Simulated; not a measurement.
The osmium ion Os11+, configuration [Kr] 4d10 4f14 5s1 5p3 5d1 (not the ground configuration).

Calculated with a radial shooting solver on a logarithmic mesh with Libxc functionals: Dirac Kohn-Sham, exchange-only B88, spin-unpolarised, spherical densities, point nucleus; open shells fill j = l - 1/2 first.

Energy parts (hartree):
total: -17239.6467
kinetic: 19584.3341
electron-nucleus: -42745.2587
Hartree: 6252.6223
exchange: -331.3445

Orbitals (lengths in bohr, moments of r in powers of bohr; r(max) is where P^2 peaks):
orbital,occ.,eigenvalue (hartree),<r>,<1/r>,r(max)
1s1/2,2,-2718.601,0.01773,90.53,0.01102
2s1/2,2,-479.0715,0.07423,22.11,0.06358
2p1/2,2,-458.9568,0.06129,22.06,0.04709
2p3/2,4,-402.6472,0.06948,18.32,0.05414
3s1/2,2,-116.8884,0.1933,8.118,0.1790
3p1/2,2,-107.9016,0.1834,8.030,0.1673
3p3/2,4,-95.61607,0.1985,7.058,0.1818
3d3/2,4,-80.58591,0.1733,6.954,0.1420
3d5/2,6,-77.92338,0.1780,6.728,0.1460
4s1/2,2,-30.19769,0.4313,3.422,0.4051
4p1/2,2,-26.42529,0.4352,3.312,0.4041
4p3/2,4,-23.53317,0.4685,2.975,0.4342
4d3/2,4,-17.34329,0.4806,2.769,0.4290
4d5/2,6,-16.80550,0.4916,2.690,0.4384
5s1/2,1,-9.93784,0.9468,1.445,0.8900
4f5/2,6,-8.93120,0.5336,2.303,0.4012
4f7/2,8,-8.82379,0.5402,2.274,0.4058
5p1/2,2,-8.65953,1.002,1.349,0.9343
5p3/2,1,-8.07515,1.067,1.247,0.9990
5d3/2,1,-6.14240,1.216,1.075,1.124
5d5/2,0,-6.04879,1.236,1.056,1.145

The highest occupied level is 5d3/2 at -167.14 eV. The density falls to 0.001 e/bohr^3 at r = 2.31 bohr.

Time and hardware: the run behind this took 0.19 s of wall time on one thread (processor not recorded).
